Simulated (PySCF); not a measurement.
Ligands exchanged one at a time, B CH3-OH. Gas-phase values, no solvent. One relaxed conformer stands for each flexible species; it need not be the lowest. Boric acid (`OB(O)O`) is in a polar conformer here, not in its threefold-symmetric minimum. Strings in code marks are SMILES.

The T1 excitation (TDA) from two functionals at the same geometries (PBE0-D3(BJ)/def2-TZVP), both in PySCF: PBE-D3(BJ)/def2-TZVP and M06-2X/def2-TZVP. Excitations are Tamm–Dancoff values on a coarser integration grid. The basis has no diffuse functions, so Rydberg states are missing or too high.

```json
[
 {"species": "0 of 3 CH3 replaced by OH (`CB(C)C`)", "M06-2X/def2-TZVP (eV)": "6.03"},
 {"species": "1 of 3 CH3 replaced by OH", "M06-2X/def2-TZVP (eV)": "6.82"},
 {"species": "2 of 3 CH3 replaced by OH (`OB(O)C` (O–B–O–H torsion 0°, O–B–O–H torsion 180°))", "M06-2X/def2-TZVP (eV)": "8.42"},
 {"species": "3 of 3 CH3 replaced by OH (`OB(O)O`)", "M06-2X/def2-TZVP (eV)": "7.92"}
]
```

Task: What does PBE-D3(BJ)/def2-TZVP give for each?

Result: 
- 0 of 3 CH3 replaced by OH (`CB(C)C`): 5.57
- 1 of 3 CH3 replaced by OH: 6.29
- 2 of 3 CH3 replaced by OH (`OB(O)C` (O–B–O–H torsion 0°, O–B–O–H torsion 180°)): 7.21
- 3 of 3 CH3 replaced by OH (`OB(O)O`): 6.61
Over these rows, drawn at random from the members with no instability flagged (it was tested for open shells, ions and some series alone), PBE minus M06-2X: mean -0.88 eV, from -1.31 eV to -0.46 eV.
